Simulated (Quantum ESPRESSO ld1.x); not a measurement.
Input (ld1.x (Quantum ESPRESSO 7.5)):

```
 &input
    atom='U',
    iswitch=1,
    rel=1,
    dft='PBE',
    config='[Ar] 3d7',
    verbosity='high',
    prefix='ld1',
    max_out_wfc=37,
    file_charge='ld1.rho',
 /
```

Command: `OMP_NUM_THREADS=1 ld1.x < ld1.in > ld1.out`

Standard output:

```
     Program LD1 v.7.5 starts

     --------------------------- All-electron run ----------------------------

     scalar relativistic calculation

     atomic number is 92.00
     dft =PBE   lsd =0 sic =0 latt =0  beta=0.20 tr2=1.0E-14
     Exchange-correlation= PBE
                           (   1   4   3   4   0   0   0)
     mesh =2141 r(mesh) =  99.30654 a.u. xmin = -8.00 dx = 0.00800
     1 Ry =  13.60569312 eV, c = 137.03599908

     n l     nl                  e(Ry)          e(Ha)          e(eV)
     1 0     1S 1( 2.00)   -8885.201908423   -4442.600954212-120889.3305018
     2 0     2S 1( 2.00)   -1938.662636386    -969.331318193 -26376.8488997
     2 1     2P 1( 6.00)   -1668.429155035    -834.214577518 -22700.1350809
     3 0     3S 1( 2.00)    -718.375669108    -359.187834554  -9773.9989009
     3 1     3P 1( 6.00)    -641.869468806    -320.934734403  -8733.0790176
     3 2     3D 1( 7.00)    -581.861439291    -290.930719646  -7916.6281831

     final scf error:  7.0E-15 reached in  19 iterations

     Etot =  -46985.702482 Ry,  -23492.851241 Ha, -639273.049140 eV

     Ekin =   56693.886577 Ry,   28346.943289 Ha,  771359.622721 eV
     Encl = -109239.208984 Ry,  -54619.604492 Ha,-1486275.154436 eV
     Eh   =    6141.140325 Ry,    3070.570163 Ha,   83554.470691 eV
     Exc  =    -581.520401 Ry,    -290.760200 Ha,   -7911.988117 eV

     normalization and overlap integrals

     s(1S/1S) =  1.000000  <r> =   0.0136  <r2> =    0.0003  r(max) =   0.0081
     s(1S/2S) = -0.054425
     s(1S/3S) = -0.024509
     s(2S/2S) =  1.000000  <r> =   0.0571  <r2> =    0.0039  r(max) =   0.0481
     s(2S/3S) = -0.016191
     s(2P/2P) =  1.000000  <r> =   0.0531  <r2> =    0.0035  r(max) =   0.0410
     s(2P/3P) = -0.012263
     s(3S/3S) =  1.000000  <r> =   0.1432  <r2> =    0.0235  r(max) =   0.1340
     s(3P/3P) =  1.000000  <r> =   0.1459  <r2> =    0.0246  r(max) =   0.1362
     s(3D/3D) =  1.000000  <r> =   0.1313  <r2> =    0.0200  r(max) =   0.1097

     ------------------------ End of All-electron run ------------------------
```

Run on one thread of a shared host, so times are rough (Intel(R) Xeon(R) Processor @ 2.60GHz): 0.45 s of CPU time, 0.93 s wall, 19 iterations on 2141 mesh points.
